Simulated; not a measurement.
Consider the formal exchange of groups at a B–N bond: `BNCO` + `BN=CC` → `BC=NB` + `CNCO`.

Calculated with an electronic-structure code (gas phase, PBE0-D4/def2-TZVP geometries, no zero-point term in ΔE). CBS: MP2 limit from def2 TZ/QZ plus the TZ coupled-cluster correction, frozen cores. DFT in def2-TZVPP. B3LYP here is the variant with VWN-RPA as its local correlation; programs differ in this. One conformer a species, not always the lowest.

```json
{"level": "B3LYP-D4", "ΔE (eV)": "2.11"}
{"level": "r2SCAN0-D4", "ΔE (eV)": "2.15"}
{"level": "PBE", "ΔE (eV)": "2.10"}
{"level": "BLYP", "ΔE (eV)": "2.08"}
{"level": "CCSD/def2-TZVPP", "ΔE (eV)": "2.11"}
{"level": "CCSD(T)/def2-TZVPP", "ΔE (eV)": "2.12"}
{"level": "MP2/CBS(def2)", "ΔE (eV)": "2.18"}
{"level": "CCSD/CBS(def2)", "ΔE (eV)": "2.11"}
```

What does CCSD(T)/CBS give? (Estimate.)

The calculation gave: +2.11 eV. The listed levels differ from it by 0.00, 0.04, -0.01, -0.03, 0.00, 0.01, 0.07, 0.00 eV.

Largest T1 diagnostic among the species: 0.017.

From BLYP to BHLYP (50 % exact exchange), in def2-TZVPP and without D4, ΔE moves by +0.05 eV. Leaving LDA and LC-ωPBE aside and taking each functional with its dispersion term where it has one, the values, not all of them listed here, spread over 0.11 eV, from revPBE-D4 to CAM-B3LYP-D4. LDA lies +0.11 eV from PBE without D4. In def2-TZVPP, CCSD(T) changes the Hartree–Fock value by +0.05 eV (the triples alone add +0.01 eV) and MP2 changes it by +0.12 eV.

CCSD(T)/CBS has its own doubt, a few kJ/mol and more with outer-core shells, so smaller differences from it don't rank the levels.

Wall-clock times of runs on species here (9 to 11 atoms): revPBE-D4/def2-TZVPP single point (4 runs), 1.7 to 2.4 s each; PBE0-D4/def2-TZVPP single point (4 runs), 2 to 3 s each; r2SCAN0-D4/def2-TZVPP single point (4 runs), 3.8 to 5.5 s each; PBE0-D4/def2-TZVP vibrational analysis (4 runs), 92 s to 2.4 min each. They ran on 2 threads of Arm Neoverse V1 or Arm Neoverse V2. The hosts were shared, so the times are rough. The program was a development build.
